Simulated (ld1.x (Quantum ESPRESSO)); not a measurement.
Zn (Z = 30) PAW: all-electron and pseudo phase curves

ld1.x (Quantum ESPRESSO) 7.5 input, shortened:

```
&input
   title='Zn', zed=30., rel=1, dft='PBE', iswitch=3,
   config='[Ar] 3d10 4s0.5 4p0'
 /
 &inputp
   pseudotype=3, lpaw=.true., tm=.true., lloc=-1, rcloc=1.00,
   nlcc=.true., rcore=0.70,
   which_augfun='PSQ', rmatch_augfun_nc=.true.
 /
6
4S  1  0   0.50   0.00  2.05  2.15  0.0
4S  1  0   0.00  -0.70  2.05  2.15  0.0
4P  2  1   0.00   0.00  2.35  2.60  0.0
4P  2  1   0.00   0.85  2.35  2.60  0.0
3D  3  2  10.00   0.00  0.85  1.00  0.0
3D  3  2   0.00  -1.15  0.85  1.00  0.0
 &test
   configts(1)='3d10 4s0.5 4p0'
 /
```

The phase is arctan(r·u′/u) with u = r·R(r), unwrapped; energies in Ry, scanned from -4 to 5 Ry. A pole is an energy at which the radial function vanishes at the test radius. The pseudo phase is shifted by a multiple of π to meet the all-electron one at the reference energy, and phase errors are pseudo minus all-electron; the curves can meet again beyond the range given. Levels narrower than the energy grid can be missing from the lists of poles.

```
channel  radius (bohr)  reference energy (Ry)  poles, all-electron  poles, pseudo  unbroken range about the reference energy with phases within 0.05 rad  phase error 1 Ry above the reference energy (rad)
      s           2.84                  -1.35                -0.54          -0.54                                                        the whole range                                             -0.000
      p           2.84                  -0.85                 0.42     0.42, 2.87                                                              below 2.3                                             -0.000
      d           2.84                  -1.85          -1.81, 2.19    -1.81, 2.19                                                        the whole range                                             -0.000
```

Note: ghost state, extra bound levels that the all-electron valence spectrum of the same l lacks: s at -359.0 eV. A true bound ghost makes a file unfit for plane-wave use.

Phases in the s channel:

```tsv
E (Ry)	all-electron	pseudo
-4.00	1.342	1.342
-3.76	1.329	1.329
-3.52	1.313	1.313
-3.28	1.293	1.293
-3.04	1.267	1.267
-2.80	1.233	1.233
-2.56	1.185	1.185
-2.32	1.109	1.109
-2.08	0.975	0.975
-1.84	0.679	0.679
-1.60	-0.081	-0.081
-1.36	-0.942	-0.942
-1.12	-1.298	-1.298
-0.88	-1.455	-1.455
-0.64	-1.544	-1.544
-0.40	-1.604	-1.604
-0.16	-1.651	-1.651
0.08	-1.693	-1.693
0.32	-1.733	-1.733
0.56	-1.775	-1.775
0.80	-1.823	-1.824
1.04	-1.884	-1.885
1.28	-1.967	-1.968
1.52	-2.092	-2.095
1.76	-2.303	-2.311
2.00	-2.694	-2.713
2.24	-3.312	-3.341
2.48	-3.851	-3.875
2.72	-4.154	-4.170
2.96	-4.320	-4.332
3.20	-4.421	-4.430
3.44	-4.488	-4.497
3.68	-4.537	-4.544
3.92	-4.574	-4.581
4.16	-4.603	-4.610
4.40	-4.627	-4.634
4.64	-4.647	-4.655
4.88	-4.664	-4.673
```

Run time: the calculation behind this took 2 s of wall time on one thread (processor not recorded).
